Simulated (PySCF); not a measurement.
CH2I2, triplet, at the geometry of the source list (a higher spin typed on purpose: for a closed-shell molecule this is an excited state) (all electrons, no relativity), with bond 1-2 at 1.8 times its length. Base run: CASSCF(6,6)/STO-3G in PySCF.

PySCF was given this input:
```python
from pyscf import gto, scf, mcscf
import numpy

mol = gto.Mole()
mol.atom = '''
    I    -3.24726000    1.86870000   -0.00022000
    C     0.00030000   -0.22020000    0.00680000
    I     1.80060000    0.94460000   -0.06450000
    H     0.01850000   -0.80210000    0.92070000
    H    -0.01540000   -0.86260000   -0.86590000
'''
mol.basis = 'sto-3g'
mol.spin = 2
mol.verbose = 4
mol.build()

mf = scf.ROHF(mol)
mf.kernel()
mc = mcscf.CASSCF(mf, 6, 6)
mc.fix_spin_(ss=2.0)
mc.kernel()
occ = numpy.linalg.eigvalsh(mc.fcisolver.make_rdm1(mc.ci, mc.ncas, mc.nelecas))[::-1]
ss = mc.fcisolver.spin_square(mc.ci, mc.ncas, mc.nelecas)[0]
print('natural occupations', occ.round(4), ' <S^2>', round(ss, 4))
```

Variants of this job, named by their change:

| change | ΔE vs base (mEh) | natural occupations | <S^2> of the state | core-seconds (rough) |
|---|---|---|---|---|
| base | 0.000 | 1.98 1.95 1.00 1.00 0.05 0.02 | 2.00 | 10 |
| active space = 4 electrons, 6 orbitals | 23.681 | 1.98 1.00 1.00 0.02 0.00 0.00 | 2.00 | 6 |
| conv_tol = 1e-5 | 0.003 | 1.98 1.95 1.00 1.00 0.05 0.02 | 2.00 | 10 |
| correction = SC-NEVPT2 | -20.424 | 1.98 1.95 1.00 1.00 0.05 0.02 | 2.00 | 10 |
| active space = 6 electrons, 5 orbitals | … | … | 2.00 | 30 |
| state_average = 2 states | 24.043 | - | - | 10 |
| solver = newton | -0.002 | 1.98 1.95 1.00 1.00 0.05 0.02 | 2.00 | 7 |
| orbitals = fixed (CASCI); correction = SC-NEVPT2 | … | 2.00 2.00 1.00 1.00 0.00 0.00 | 2.00 | 1 |
| orbitals = fixed (CASCI) | … | 2.00 2.00 1.00 1.00 0.00 0.00 | 2.00 | 2 |
| active space = 4 electrons, 4 orbitals | 24.748 | 1.98 1.00 1.00 0.02 | 2.00 | 8 |
| fix_spin_ = off | 0.000 | 1.98 1.95 1.00 1.00 0.05 0.02 | 2.00 | 10 |

Complete the blanks.


- active space = 6 electrons, 5 orbitals, ΔE vs base (mEh): 17.232
- active space = 6 electrons, 5 orbitals, natural occupations: 1.99 1.95 1.00 1.00 0.05
- orbitals = fixed (CASCI); correction = SC-NEVPT2, ΔE vs base (mEh): -3.894
- orbitals = fixed (CASCI), ΔE vs base (mEh): 40.677

Active orbitals are taken around the Fermi level unless the row says otherwise; CASSCF can end in different local minima, and two programs can end on different orbitals. State-averaged rows give the lowest state.

Open shells are given as the SCF converged; they aren't shown to be the lowest states, and a large step between rows can be another state.
